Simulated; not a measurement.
Input (RI-MP2/def2-TZVPPD):
A basis named .json is the Basis Set Exchange file of that set.

Input:
```yaml
crystal:
  periodic: [false, false, false]
  atoms:
    - {symbol: Ge, position_ang: [0.00094833, -0.00118881, 0.07714831]}
    - {symbol: H, position_ang: [-1.34644060, -0.20077094, -0.80977806]}
    - {symbol: H, position_ang: [0.84269039, -1.03780013, -0.84958551]}
    - {symbol: H, position_ang: [0.47340378, 1.27661299, -0.80938241]}
basis:
  gaussian:
    orbitals: def2-TZVPPD.json
    fitting: {mean_field: def2-universal-jkfit, correlation: def2-TZVPPD-RIFIT.json}
total_charge: -1
magnetization: {spin_polarized: false}
correlation: {method: mp2, electrons: outside_noble_gas}
```

End of the output:

```
integrals: 0.03 GiB planned
320 factors; integrals over basis functions are off by at most 1.3e0 eV
292 factors; integrals over basis functions are off by at most 1.3e2 eV
mean field: 0.18 GiB planned
mean field evaluation 1: about -56519.6547 eV, gradient 1.3e1 eV
mean field evaluation 2: about -56520.1623 eV, gradient 8.1e0 eV
mean field evaluation 4: about -56520.2595 eV, gradient 4.5e-1 eV
mean field evaluation 8: about -56520.2636 eV, gradient 6.4e-7 eV
mean field -56520.26359545 eV, -2077.0813763220 hartree, gradient 6.4e-7 eV, S^2 0.000000; 0 other end points of the search recorded, 0 dependent functions left out
14 core orbitals not correlated
reference -56520.26359545 eV, -2077.0813763220 hartree; 4, 4 occupied and 87, 87 virtual orbitals, 292 factors
second order -3.96925250 eV of doubles, -0.00000000 eV of singles
Total energy: -56524.23284795 eV, -2077.2272436611 hartree
```
